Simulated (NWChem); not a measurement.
```csv
,SMILES,formula,geometry optimised at
A,FC[SiH2]Cl,CH4ClFSi,PBE0/def2-SVP
B,[O]=[Os](=[O])(=[O])=[O],OsO4,PBE-D3(BJ)/def2-SVP
C,[CH3][Al]([Cl])[CH3],C2H6AlCl,B3LYP/6-31G* (spherical d)
D,[SiH3][C@@H](C#N)F,C2H4FNSi,PBE0/def2-SVP
```

Rank by dipole moment, lowest first, as NWChem gives it at Hartree-Fock/def2-SVP; def2 core potentials past Kr. Flexible species stand in one conformer each, which need not be the lowest.

B (0.00 D), C (2.24 D), A (2.69 D), D (3.71 D)
